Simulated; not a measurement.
Values are calculated unless marked as measured or tabulated.
I III, configuration [Kr] 4d10 5s2 5p3.

Code: a radial shooting solver on a logarithmic mesh with Libxc functionals. Model: scalar-relativistic Kohn-Sham, PBE, spin-polarised, spherical densities, finite nucleus; open shells are filled with parallel spins first (spin-orbit coupling, left out, can overturn this in heavy ions); Fermi nuclear charge, rms radius 4.75 fm.

Energy parts (hartree):
total: -7115.09645
kinetic: 7468.00344
electron-nucleus: -17178.21588
Hartree: 2775.57650
exchange-correlation: -180.46050

Orbitals (lengths in bohr, moments of r in powers of bohr; r(max) is where P^2 peaks):
| orbital | occ. | eigenvalue (hartree) | r(max) | <r^4> | <r> |
|---|---|---|---|---|---|
| 1s up | 1 | -1212.838 | 0.01754 | 2.642e-06 | 0.02722 |
| 1s down | 1 | -1212.834 | 0.01754 | 2.642e-06 | 0.02722 |
| 2s up | 1 | -188.0241 | 0.09912 | 0.0004503 | 0.1172 |
| 2s down | 1 | -188.0222 | 0.09912 | 0.0004503 | 0.1172 |
| 2p up | 3 | -168.8428 | 0.07948 | 0.0003255 | 0.1025 |
| 2p down | 3 | -168.8394 | 0.07948 | 0.0003255 | 0.1025 |
| 3s up | 1 | -38.54720 | 0.2856 | 0.01932 | 0.3141 |
| 3s down | 1 | -38.54357 | 0.2856 | 0.01932 | 0.3141 |
| 3p up | 3 | -32.33055 | 0.2794 | 0.02030 | 0.3121 |
| 3p down | 3 | -32.32639 | 0.2794 | 0.02030 | 0.3121 |
| 3d up | 5 | -23.01880 | 0.2318 | 0.01774 | 0.2886 |
| 3d down | 5 | -23.01484 | 0.2318 | 0.01773 | 0.2886 |
| 4s up | 1 | -7.38372 | 0.6804 | 0.5632 | 0.7399 |
| 4s down | 1 | -7.37485 | 0.6806 | 0.5615 | 0.7397 |
| 4p up | 3 | -5.43517 | 0.7149 | 0.7788 | 0.7919 |
| 4p down | 3 | -5.42582 | 0.7151 | 0.7723 | 0.7912 |
| 4d up | 5 | -2.59480 | 0.7779 | 1.693 | 0.9211 |
| 4d down | 5 | -2.57945 | 0.7777 | 1.626 | 0.9153 |
| 5s up | 1 | -1.35878 | 1.683 | 23.04 | 1.878 |
| 5s down | 1 | -1.26738 | 1.660 | 23.05 | 1.869 |
| 5p up | 3 | -0.93667 | 1.936 | 44.51 | 2.196 |
| 5p down | 0 | -0.84104 | 1.922 | 47.69 | 2.217 |

The highest occupied level is 5p up at -25.488 eV. For comparison, the ionisation energy in NIST's Atomic Spectra Database is 29.57 eV (measured). In exact Kohn-Sham theory the highest level is minus the ionisation energy, but local and semilocal functionals leave it too shallow, through self-interaction and a potential that decays too fast; potentials with the right tail come closer. The spin density at the nucleus is -3.138 e/bohr^3 (1s -0.516, 2s 0.148, 3s 0.101, 4s 0.318, 5s -3.189). The density falls to 0.001 e/bohr^3 at r = 3.89 bohr. Summed over all electrons, <r^2> = 41.57 bohr^2, which gives a Langevin (diamagnetic) susceptibility term of -32.9 x 10^-6 cm^3/mol.

Timing: the run behind this took 0.22 s on one thread (processor not recorded).
